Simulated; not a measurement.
**Energy profile**

The step: CH₆GaNO ([CH3][Ga]([NH2])[OH]) → CH₄GaN ([CH3][Ga][NH]) + H₂O (still joined by a long Ga–O bond); bonds formed: O2–H4; bonds broken: N3–H4; bonds weakened to dative contacts: Ga1–O2 (atoms numbered as in the saddle structure below).

Ga1  (-0.049, 0.438, -0.102)
O2  (-1.025, -1.305, -0.685)
N3  (-0.954, 0.927, -1.513)
H4  (-1.303, -0.499, -1.385)
C5  (1.085, 0.185, 1.445)
H6  (-0.546, -1.998, -1.147)
H7  (-1.115, 1.865, -1.848)
H8  (1.879, -0.526, 1.211)
H9  (0.492, -0.215, 2.268)
H10  (1.536, 1.128, 1.755)
(Å)

Electronic energies by CCSD(T) at an estimated basis limit (MP2 extrapolated from triple and quadruple zeta, plus CCSD(T) − MP2 in triple zeta), on PBE0-D4/def2-TZVP structures; CH₆GaNO, singlet; no counterpoise correction. Program: an electronic-structure code. Basis: def2-TZVPP and def2-QZVPP. Cores are frozen in the correlated methods. Filled d shells of the heavier atoms are correlated. The def2 sets are not built for correlating such inner shells, so the correlated values are less sure here. Extrapolation: Hartree–Fock as exp(−7.88 √X), correlation as X^−2.97.

Question: Give the profile in kcal/mol, counted from the start structure. (To be estimated.)

Answer: By the calculation:
```
                                                                                                         point  kcal/mol
                                                                                               start structure      0.00
                                                                                                        saddle     53.82
                                                                                                 end structure     51.76
separated: CH₄GaN (linked as [CH3][Ga][NH]; Ga1, N3, C5, H7, H8, H9, H10; singlet) + H₂O (O2, H4, H6; singlet)     67.29
```

No T1 diagnostic of these runs exceeds 0.021.

For scale, one of the runs: CCSD(T)/def2-TZVPP, 225 basis functions, launched by `dft run in.yaml --threads 4 --pin off --events-out ev --progress --plain --max-ram 9574MiB`. Time: 2.3 min of wall clock on 4 CPU threads of an Arm Neoverse V1; the host was shared. Peak host memory: 3.8 GiB.
